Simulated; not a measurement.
Results of a calculation; reference values are marked as such.
Isoelectronic series with 83 electrons, all held in the configuration [Hg] 6p3, which need not be the ground one along the series. Code: a radial shooting solver on a logarithmic mesh with Libxc functionals. Model: scalar-relativistic Kohn-Sham, PBE, spin-polarised, spherical densities, point nucleus; open shells are filled with parallel spins first (spin-orbit coupling, left out, can overturn this in heavy ions). Total energies (hartree) and mean radii <r> (bohr) (* marks an orbital that is empty in some or all of the ions):

Bi: E (hartree) -21530.8208; 6p down* 3.073; 6p up 3.016; 6s down 2.157; 6s up 2.187
Pa8+: E (hartree) -27192.0029; 6p down* 1.614; 6p up 1.612; 6s down 1.396; 6s up 1.404
Es16+: E (hartree) -33753.4441; 6p down* 1.206; 6p up 1.205; 6s down 1.069; 6s up 1.073
Bh24+: E (hartree) -41348.6544; 6p down* 0.9781; 6p up 0.9779; 6s down 0.8684; 6s up 0.8711
Mc32+: E (hartree) -50202.1358; 6p down* 0.8267; 6p up 0.8266; 6s down 0.7265; 6s up 0.7286

Run times: 5 timed runs behind this needed 0.35 to 4.2 s of wall time each (median 0.39 s), on one thread of Intel Xeon Platinum 8488C. The hosts were shared with other jobs.
